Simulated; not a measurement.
The numbers below are computed, except where a source is named.
Charge is removed step by step from the 2s level of the astatine ion At75+, starting from [Ne]. Code: a radial shooting solver on a logarithmic mesh with Libxc functionals. Model: non-relativistic Kohn-Sham, LDA (Slater exchange, Perdew-Wang correlation), spin-unpolarised, spherical densities, point nucleus; relativity is left out, which matters for an element this heavy.

| removed (e) | E - E(0) (eV) | eigenvalue (eV) | E minus straight line (eV) |
|---|---|---|---|
| 0 | 0.000 | -21123 | 0.000 |
| 0.25 | 5290.6 | -21202 | -29.707 |
| 0.5 | 10600.9 | -21281 | -39.611 |
| 0.75 | 15931.1 | -21360 | -29.709 |
| 1 | 21281 | -21440 | 0.000 |

Removing the whole electron costs 21281 eV by Delta-SCF, against 21123 eV from minus the eigenvalue at the starting occupation. Slater's transition state (half an electron removed) gives 21281 eV. Integrating minus the eigenvalue over the occupation (Janak's theorem) gives 21281 eV. The mean slope of the eigenvalue, de/dn, is 317 eV per electron.

Run times: 5 timed runs behind this needed 0.03 s of wall time each, on one thread (processor not recorded).
